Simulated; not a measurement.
Sg75+, configuration [Ar] 3d10 4s2 4p1. Method: scalar-relativistic Kohn-Sham, SCAN, spin-unpolarised, spherical densities, finite nucleus; meta-GGA in the generalised Kohn-Sham scheme; Fermi nuclear charge, rms radius 5.97 fm (estimated from 0.836 A^(1/3) + 0.57 fm); computed with a radial shooting solver on a logarithmic mesh with Libxc functionals.

Normalised radial functions P(r) = r R(r), r in bohr:

| r | 4p |
|---|---|
| 0.001731 | 0.0547 |
| 0.001936 | 0.0649 |
| 0.002183 | 0.0777 |
| 0.002461 | 0.0930 |
| 0.002753 | 0.1099 |
| 0.003104 | 0.1312 |
| 0.0035 | 0.1563 |
| 0.003914 | 0.1837 |
| 0.004413 | 0.2179 |
| 0.004976 | 0.2578 |
| 0.005566 | 0.3005 |
| 0.006275 | 0.3529 |
| 0.007075 | 0.4123 |
| 0.007914 | 0.4745 |
| 0.008923 | 0.5480 |
| 0.01006 | 0.6280 |
| 0.01125 | 0.7077 |
| 0.01269 | 0.7961 |
| 0.01431 | 0.8844 |
| 0.016 | 0.9626 |
| 0.01804 | 1.0361 |
| 0.02034 | 1.0914 |
| 0.02293 | 1.1187 |
| 0.02565 | 1.1098 |
| 0.02892 | 1.0526 |
| 0.03261 | 0.9357 |
| 0.03648 | 0.7653 |
| 0.04113 | 0.5136 |
| 0.04637 | 0.1941 |
| 0.05186 | -0.1542 |
| 0.05848 | -0.5553 |
| 0.06593 | -0.9470 |
| 0.07375 | -1.2594 |
| 0.08315 | -1.4831 |
| 0.09375 | -1.5355 |
| 0.1049 | -1.3914 |
| 0.1182 | -1.0138 |
| 0.1333 | -0.4262 |
| 0.1491 | 0.2543 |
| 0.1681 | 1.0308 |
| 0.1895 | 1.7230 |
| 0.212 | 2.1866 |
| 0.239 | 2.4077 |
| 0.2695 | 2.3262 |
| 0.3039 | 1.9929 |
| 0.3399 | 1.5480 |
| 0.3832 | 1.0485 |
| 0.4321 | 0.6220 |
| 0.4833 | 0.3360 |
| 0.5449 | 0.1494 |
| 0.6144 | 0.0559 |
| 0.6872 | 0.0188 |
| 0.7748 | 0.0047 |

4p: eigenvalue -5998.3 eV, 2 radial nodes at r = 0.0494, 0.143 bohr, <r> = 0.246 bohr, 90 % of the charge inside 0.350 bohr.

Run time: the calculation behind this took 0.1 s on one thread (processor not recorded).
